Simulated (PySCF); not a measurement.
CH9FGe2Si

The system: CH9FGe2Si, a small molecule; neutral, singlet. The structure, one conformer, was relaxed in the gas phase by PBE0-D3(BJ)/def2-SVP. No frequency run checks that it is a minimum.

SMILES: [CH3][Ge]([F])([SiH3])[GeH3]

```csv
atom,x (Å),y (Å),z (Å)
Ge1,-0.200,-0.246,0.388
Si2,0.549,-1.764,-1.298
C3,-1.956,0.508,0.009
Ge4,1.427,1.459,0.977
F5,-0.407,-1.216,1.848
H6,1.909,-2.286,-0.967
H7,0.615,-1.027,-2.599
H8,-0.406,-2.906,-1.434
H9,-2.691,-0.296,-0.141
H10,-1.911,1.122,-0.903
H11,-2.283,1.141,0.847
H12,1.855,2.223,-0.292
H13,0.819,2.463,1.974
H14,2.674,0.814,1.606
```

Shieldings: GIAO PBE0/pcSseg-1. Shifts are against computed references at the same level: C TMS (σ 184.4 ppm), H TMS (σ 31.27 ppm), Si TMS (σ 352.0 ppm). Core levels by delta-SCF with SCAN, pcX-2 on the ionised atom and pcseg-1 elsewhere, spin-free X2C (2p3/2 is the spin-free 2p value less a third of a first-order spin-orbit splitting); from the vacuum level, for chosen atoms.

Task: Give the NMR and core-level values of the distinct atoms.

Result: 
```csv
atoms,bonded to,σ (ppm),δ (ppm),core level (eV)
Ge1,1 C + 1 F + 1 Ge + 1 Si,1191.2,-,-
Si2,1 Ge + 3 H,451.1,-99.1,2p3/2 106.60
C3,1 Ge + 3 H,178.6,5.8,1s 290.38
Ge4,1 Ge + 3 H,1655.7,-,-
F5,1 Ge,420.4,-,1s 690.49
H6 H7 H8,1 Si,27.55,3.72,-
H9 H10 H11,1 C,30.40,0.87,-
H12 H13 H14,1 Ge,27.59,3.68,-
```

Values are those of this one static structure, with the three H of a rotating XH3 group averaged; atoms that internal rotation interchanges would show their mean in an NMR spectrum.

Task: By CAM-B3LYP/def2-SVPD (TDDFT singlets, Tamm-Dancoff triplets, ionisation by delta-SCF), where does absorption start, and what does vertical ionisation take?

Result: The lowest singlet lies at 5.96 eV (f 0.018), the strongest of the first 6 at 7.15 eV (f 0.369), the lowest triplet at 5.34 eV; vertical ionisation takes 9.57 eV.

Shieldings and excitations lack spin-orbit coupling, which matters at and next to atoms heavier than Zn.

Timing: 3 timed runs behind this (inputs of 14 atoms) took 26 s to 2.1 min of wall time each, on one thread of Arm Neoverse V1. For example: PBE0/pcSseg-1 NMR shielding, 27 s; TDDFT CAM-B3LYP/def2-SVPD, 2.1 min. The times give a sense of scale, and aren't a controlled comparison. The hosts were shared with other jobs, which can slow a run.
